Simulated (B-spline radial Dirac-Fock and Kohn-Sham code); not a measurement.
## Core-level shifts of darmstadtium with charge state

These are calculated numbers from a radial B-spline solver; the model is Dirac-Fock ΔSCF + Breit + QED. Each ion is free and in its tabulated ground configuration. No correlation.

Reference: Ds⁸⁷⁺, [Ar] 3d5, with 1s 189554.7 eV, 2s 44449.5 eV, 2p1/2 43440.2 eV, 3s 16818.2 eV. Shifts from it, in eV (a dash: the subshell is empty, belongs to an open shell averaged over j, or its hole state is left out as unreliable):

```csv
ion,configuration,1s,2s,2p1/2,3s
Ds⁸⁸⁺,[Ar] 3d4,+293.1,+283.7,+288.1,+216.0
Ds⁸⁹⁺,[Ar] 3d3,+588.7,+569.6,+578.7,+433.2
Ds⁹⁰⁺,[Ar] 3d2,+887.0,+857.9,+871.7,+651.9
Ds⁹¹⁺,[Ar] 3d1,+1187.9,+1148.4,+1167.1,+871.9
Ds⁹²⁺,[Ne] 3s2 3p6,+1491.5,+1441.3,+1464.9,+1093.2
Ds⁹³⁺,[Ne] 3s2 3p5,+1845.0,+1730.9,+1763.8,+1295.3
Ds⁹⁴⁺,[Ne] 3s2 3p4,?,?,?,?
Ds⁹⁵⁺,[Ne] 3s2 3p3,+2559.7,+2315.4,–,+1702.4
Ds⁹⁶⁺,[Ne] 3s2 3p2,+2920.9,+2610.3,+2671.0,+1907.4
```

Problem. Give the missing shifts for Ds⁹⁴⁺.

Solution. 1s +2201.0, 2s +2022.3, 2p1/2 +2064.9, 3s +1498.3 (eV).
